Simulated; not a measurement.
The radon ion Rn0.625+, configuration [Xe] 4f14 5d10 6s1.375 6p6 (fractional occupations, a model configuration).

Calculated with a radial shooting solver on a logarithmic mesh with Libxc functionals: Dirac Kohn-Sham, PBE, spin-unpolarised, spherical densities, finite nucleus; Fermi nuclear charge, rms radius 5.6915 fm.

Energy parts (eV):
total: -642499.55
kinetic: 761077.36
electron-nucleus: -1636228.17
Hartree: 244189.73
exchange-correlation: -11538.48

Orbitals (lengths in bohr, moments of r in powers of bohr):
| orbital | occ. | eigenvalue (eV) | <r^2> |
|---|---|---|---|
| 1s1/2 | 2 | -98361.96 | 0.0003154 |
| 2s1/2 | 2 | -17900.84 | 0.004698 |
| 2p1/2 | 2 | -17232.82 | 0.003278 |
| 2p3/2 | 4 | -14482.39 | 0.004452 |
| 3s1/2 | 2 | -4394.523 | 0.03039 |
| 3p1/2 | 2 | -4089.220 | 0.02747 |
| 3p3/2 | 4 | -3467.161 | 0.03371 |
| 3d3/2 | 4 | -2967.998 | 0.02553 |
| 3d5/2 | 6 | -2837.747 | 0.02721 |
| 4s1/2 | 2 | -1052.491 | 0.1436 |
| 4p1/2 | 2 | -917.4933 | 0.1446 |
| 4p3/2 | 4 | -761.1404 | 0.1742 |
| 4d3/2 | 4 | -541.8101 | 0.1777 |
| 4d5/2 | 6 | -512.6761 | 0.1875 |
| 4f5/2 | 6 | -226.4102 | 0.1937 |
| 4f7/2 | 8 | -219.3692 | 0.1992 |
| 5s1/2 | 2 | -207.2901 | 0.6631 |
| 5p1/2 | 2 | -158.3234 | 0.7404 |
| 5p3/2 | 4 | -125.6399 | 0.9011 |
| 5d3/2 | 4 | -55.2728 | 1.275 |
| 5d5/2 | 6 | -50.8373 | 1.360 |
| 6s1/2 | 1.375 | -27.7092 | 3.819 |
| 6p1/2 | 2 | -16.0199 | 5.312 |
| 6p3/2 | 4 | -12.1298 | 6.912 |

The highest occupied level is 6p3/2 at -12.130 eV. The electron density at the nucleus is 3.76e+06 e/bohr^3. Summed over all electrons, <r^2> = 69.61 bohr^2, which gives a Langevin (diamagnetic) susceptibility term of -55.1 x 10^-6 cm^3/mol.

The run behind this took 0.18 s (wall time) on one thread (processor not recorded).
